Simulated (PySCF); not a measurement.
**A survey of 19F NMR shifts**

Theory: geometry from GFN2-xTB, GIAO PBE0/pcSseg-1 shieldings, in PySCF (one computed conformer, equivalent nuclei averaged, isolated molecule, non-relativistic Hamiltonian).

Shieldings were converted by a linear fit to measured shifts: 19F (scatter 6.0 ppm rms, 7.0 ppm with the 5 outliers that the fit left out vs CFCl3, solution or neat liquid, with a term for F on sp3 carbon). Occasional misses reach two or three times the rms, and more in compound classes unlike the fitted ones.

Question: Give the 19F shifts of `N#C[C@@H]1CC[C@@]1(F)CF`.

Answer: 
```json
{"compound": "[N:1]#[C:2][C@@H:3]1[CH2:4][CH2:5][C@@:6]1([F:7])[CH2:8][F:9]", "environment": "F7: fluorine on an sp3 carbon", "δ (ppm)": "-155.4"}
{"compound": "[N:1]#[C:2][C@@H:3]1[CH2:4][CH2:5][C@@:6]1([F:7])[CH2:8][F:9]", "environment": "F9: fluorine on an sp3 carbon", "δ (ppm)": "-233.4"}
```

Question: Order these by 19F shift, lowest first.
A. Cc1ccnn1CC(F)(F)F
B. C=CP=C=C(F)C(C)C
C. Fc1cpc([SiH3])o1

Answer: B (-138.5 ppm, vinylic fluorine), C (-93.9 ppm, aryl fluorine), A (-72.6 ppm, fluorine of a CF3 group).

Cost: 4 timed runs behind this (PBE0/pcSseg-1 NMR shielding; inputs of 11 to 19 atoms) needed 32 s to 2.8 min of wall time each, on one thread of Arm Neoverse V1 (where recorded). Some hosts were shared, so the times are rough.
